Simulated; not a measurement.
(Me2Ga-mu-Br)2 (C4H12Br2Ga2), relaxed as a singlet with RKS r2SCAN-D4/def2-SVP, starting from the GFN2-xTB geometry. Force threshold 0.03 eV/Å.

Start:

```xyz
20

Ga   -0.301   -1.339    1.121
C    -1.882   -0.834    2.292
C     1.050   -2.817    0.785
Br    1.186    0.774    1.241
Ga    0.306    1.333   -1.125
C    -1.059    2.791   -0.760
C     1.885    0.864   -2.313
Br   -1.157   -0.796   -1.258
H    -2.690   -1.565    2.201
H    -1.589   -0.781    3.344
H    -2.278    0.146    2.001
H     0.553   -3.745    0.490
H     1.643   -3.019    1.681
H     1.739   -2.531   -0.019
H    -1.669    2.989   -1.647
H    -0.569    3.724   -0.470
H    -1.731    2.494    0.053
H     2.265   -0.135   -2.070
H     1.598    0.869   -3.368
H     2.702    1.578   -2.180
```

| step | energy (eV) | largest force component (eV/Å) | SCF passes |
| --- | --- | --- | --- |
| 1 | -249160.4959 | 0.768 | 17 |
| 2 | -249160.7019 | 0.395 | 18 |
| 3 | -249160.7266 | 0.101 | 19 |
| 4 | -249160.7305 | 0.047 | 19 |
| 5 | -249160.7318 | 0.010 | 19 |

Force components are those of the run's own axes.

End:

```xyz
20

Ga   -0.297   -1.326    1.112
C    -1.807   -0.947    2.293
C     0.951   -2.812    0.875
Br    1.165    0.759    1.216
Ga    0.304    1.321   -1.116
C    -0.961    2.788   -0.853
C     1.811    0.976   -2.312
Br   -1.132   -0.781   -1.233
H    -2.595   -1.707    2.169
H    -1.484   -0.950    3.346
H    -2.234    0.040    2.062
H     0.407   -3.734    0.614
H     1.516   -2.993    1.803
H     1.664   -2.587    0.070
H    -1.539    2.969   -1.773
H    -0.427    3.715   -0.589
H    -1.663    2.546   -0.041
H     2.245   -0.013   -2.104
H     1.482    1.000   -3.364
H     2.594    1.738   -2.175
```

By distances, no bond broke or formed. The bond that changes most is Ga1–C2, from 2.03 to 1.95 Å (atoms count from 1).

No frequencies were taken in this run, so the end may be a saddle point.

Hardware: 4 threads of Arm Neoverse V2 on a shared host. Wall time 40 s.
